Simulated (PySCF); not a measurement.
Isomers of C3H6Se, mass 121.963 u with the commonest isotopes. Method used: PBE0-D3(BJ)/def2-SVP geometry optimisation, gas phase (PySCF). One conformer each, none proved a minimum here; rigid rotors.

**Question.** Order these by out-of-plane moment Σ m c² = (Ia + Ib − Ic)/2, smallest first.
A. `[CH2:1]=[CH:2][CH2:3][SeH:4]` with C1–C2–C3–Se4 -117°, C2–C3–Se4–H 58°
B. `CC(C)=[Se]`
C. `[CH2:1]=[CH:2][Se:3][CH3:4]` with C1–C2–Se3–C4 -1°

**Answer.** C (1.64 u·Å²), B (3.14 u·Å²), A (9.65 u·Å²).

**Question.** Order these by radius of gyration √(Σ m r²/M), smallest first.
A. `[CH2:1]=[CH:2][Se:3][CH3:4]` with C1–C2–Se3–C4 -1°
B. `[CH2:1]=[CH:2][CH2:3][SeH:4]` with C1–C2–C3–Se4 -117°, C2–C3–Se4–H 58°
C. `CC(C)=[Se]`

**Answer.** A (1.266 Å), C (1.346 Å), B (1.522 Å).

**Question.** Order these by rotational constant A, smallest first.
A. `CC(C)=[Se]`
B. `[CH2:1]=[CH:2][CH2:3][SeH:4]` with C1–C2–C3–Se4 -117°, C2–C3–Se4–H 58°
C. `[CH2:1]=[CH:2][Se:3][CH3:4]` with C1–C2–Se3–C4 -1°

**Answer.** C (8028 MHz), A (8781 MHz), B (18194 MHz).

| SMILES | point group | Ia (u·Å²) | Ib (u·Å²) | Ic (u·Å²) | κ | μa (D) | μb (D) | μc (D) |
| --- | --- | --- | --- | --- | --- | --- | --- | --- |
| CC(C)=[Se] | C2v | 57.56 | 166.39 | 217.67 | -0.78 | 2.77 | 0.00 | 0.00 |
| C=C[Se]C | – | 62.95 | 134.18 | 193.86 | -0.57 | 0.19 | 1.02 | 0.01 |
| C=CC[SeH] | C1 | 27.78 | 264.36 | 272.83 | -0.99 | 1.10 | 0.14 | 0.35 |

Cost: 3 timed runs behind this (PBE0-D3(BJ)/def2-SVP geometry optimisation; inputs of 10 atoms) took 21 to 28 s of wall time each, on one thread of Arm Neoverse V2 (where recorded). Some hosts were shared with other jobs, which can slow a run.
